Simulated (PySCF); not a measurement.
Field gradients from PBE0/pcSseg-1 densities (PySCF, non-relativistic) at GFN2-xTB geometries, isolated species, one conformer each; χzz is the principal value of largest magnitude, with Q(14N) = 0.02044 b. GFN2-xTB bond lengths can be off by several hundredths of an ångström, more for odd bonds, and the gradients follow them. With so small a basis the couplings can be 20 % off.

(1) These 14N couplings (χzz in MHz, η) are listed in rising order: (-5.566, 0.01); (-4.795, 0.33); (-2.798, 0.68). Assign them to: the amide nitrogen of `O=CN[Si@H]1C[SiH2][SiH2][SiH2]1`; N1 (cyano nitrogen) in `[N:1]#[C:2][SiH2:3][CH2:4][CH2:5][NH:6][SiH3:7]`; the nitrile nitrogen of `N#C[C@]([SiH3])(C=O)OC=O`.

Answers

(1) -5.566 MHz, η 0.01: N1 (cyano nitrogen) in `[N:1]#[C:2][SiH2:3][CH2:4][CH2:5][NH:6][SiH3:7]`; -4.795 MHz, η 0.33: the nitrile nitrogen of `N#C[C@]([SiH3])(C=O)OC=O`; -2.798 MHz, η 0.68: the amide nitrogen of `O=CN[Si@H]1C[SiH2][SiH2][SiH2]1`.

All sites together:

```tsv
nucleus	site	Vzz (au)	η	χzz (MHz)
14N	the amide nitrogen of O=CN[Si@H]1C[SiH2][SiH2][SiH2]1	-0.583	0.68	-2.798
14N	N1 (cyano nitrogen) in [N:1]#[C:2][SiH2:3][CH2:4][CH2:5][NH:6][SiH3:7]	-1.159	0.01	-5.566
14N	the nitrile nitrogen of N#C[C@]([SiH3])(C=O)OC=O	-0.998	0.33	-4.795
```

Cost: 3 timed runs behind this (PBE0/pcSseg-1 NMR shielding; inputs of 14 to 19 atoms) took 34 to 62 s of wall time each, on one thread of various Arm Neoverse processors. The hosts were shared with other jobs.
